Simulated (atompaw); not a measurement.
# Before and after: PAW (atompaw) potential for americium (Am)

atompaw 4.2.0.5 input, output lines left out:

```
Am 95
GGA-PBE scalarrelativistic loggrid 2001 logderivrange -6 5 276
7 7 6 5 0 0
7 0 1.5
7 1 0.5
6 2 0
5 3 7
0 0 0
c
c
c
c
c
v
v
c
c
c
c
v
v
c
c
c
v
c
v
3
3.00 2.80 2.30 2.00
n
n
y
3
n
y
0.65
n
bloechl besselshape
4 -0.5 troulliermartins
```

All-electron outer shells of the reference configuration (PBE, scalar-relativistic, ld1.x):

```json
{"shell": "5p", "level (eV)": "-233.57", "outermost node (bohr)": "0.39", "outermost maximum (bohr)": "0.67"}
{"shell": "5d", "level (eV)": "-111.97", "outermost node (bohr)": "0.41", "outermost maximum (bohr)": "0.75"}
{"shell": "6s", "level (eV)": "-51.67", "outermost node (bohr)": "0.73", "outermost maximum (bohr)": "1.26"}
{"shell": "6p", "level (eV)": "-23.70", "outermost node (bohr)": "0.83", "outermost maximum (bohr)": "1.52"}
{"shell": "7s", "level (eV)": "-4.40", "outermost node (bohr)": "1.66", "outermost maximum (bohr)": "3.39"}
{"shell": "5f", "level (eV)": "-3.35", "outermost node (bohr)": "0.41", "outermost maximum (bohr)": "0.96"}
{"shell": "6d", "level (eV)": "-1.78", "outermost node (bohr)": "1.01", "outermost maximum (bohr)": "2.42"}
{"shell": "7p", "level (eV)": "-1.33", "outermost node (bohr)": "2.14", "outermost maximum (bohr)": "5.06"}
```

Change: local potential troulliermartins scheme with l = 4 at -0.5 Ry, radius 2.10 bohr.

Cutoffs: the cutoffs (Ry, on a coarse ladder) from which the occupation-weighted sum of valence levels, in a spherical-Bessel basis at the reference potential, stays within 10 and 1 mRy of its value at 400 Ry; they do not see the model core or the augmentation charge, which bear on the density cutoff.

Task: What does the change do?

Result: The potential gets harder (45 Ry and 55 Ry → 55 Ry and 70 Ry); a bound ghost appears in s, which as a rule spoils a file. A state that the projectors do not describe sees the local part alone, so a deeper or shallower local part can create or remove a ghost.

| quantity | base | changed |
| --- | --- | --- |
| cutoff, loose | 45 Ry | 55 Ry |
| cutoff, tight | 55 Ry | 70 Ry |
| loose cutoff by channel (10 mRy a level) | s 30 Ry, p 25 Ry, f 35 Ry | s 40 Ry, p 30 Ry, f 40 Ry |
| bound ghosts | none | s |
| s: phases at 3.01 bohr within 0.05 rad from the reference energy up to (Ry; the scan ends near 5) | 0.4 | -0.2 |
| p: phases at 3.01 bohr within 0.05 rad from the reference energy up to (Ry; the scan ends near 5) | 1.0 | 0.8 |
| d: phases at 3.01 bohr within 0.05 rad from the reference energy up to (Ry; the scan ends near 5) | to the end of the scan | to the end of the scan |
| f: phases at 3.01 bohr within 0.05 rad from the reference energy up to (Ry; the scan ends near 5) | 5.0 | to the end of the scan |
| lowest overlap eigenvalue by channel | s 0.20, p 0.37, d 0.54, f 1.00 | s 0.09, p 0.23, d 0.42, f 1.00 |

 A true bound ghost makes a file unfit for plane-wave use even where its test errors are small: the radial tests pick states by their node count and pass the ghost by. The cutoffs see the waves, projectors and local potential, not the compensation charge or the core.

The phases are scanned on a grid, which can step over a narrow ghost, so a range of agreement may be shorter than given.

Run times: of two timed runs behind this, the shorter took 11 s of wall time and the longer 12 s, on one thread (processor not recorded).
